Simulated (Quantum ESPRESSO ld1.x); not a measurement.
All-electron atom: the neptunium ion Np+ in [Hg] 5f4.25 6p5.75 6d1 7s1 (fractional occupations, a model configuration). Calculated with ld1.x of Quantum ESPRESSO 7.5: Dirac Kohn-Sham, PW86 exchange with PBE correlation, spin-unpolarised, spherical densities, point nucleus; open shells are shared between the two j in proportion to 2j + 1.

X-ray form factor f0, the Fourier transform of the density (f0(0) = 92):

| sin(theta)/lambda (1/angstrom) | f0 (electrons) |
|---|---|
| 0.05 | 90.611 |
| 0.1 | 87.108 |
| 0.15 | 82.679 |
| 0.2 | 78.075 |
| 0.25 | 73.613 |
| 0.3 | 69.431 |
| 0.4 | 62.094 |
| 0.5 | 55.993 |
| 0.6 | 50.801 |
| 0.8 | 42.378 |
| 1 | 35.952 |
| 1.25 | 29.751 |
| 1.5 | 24.816 |
| 2 | 18.025 |

Timing: the calculation behind this needed 0.96 s on one thread (processor not recorded).
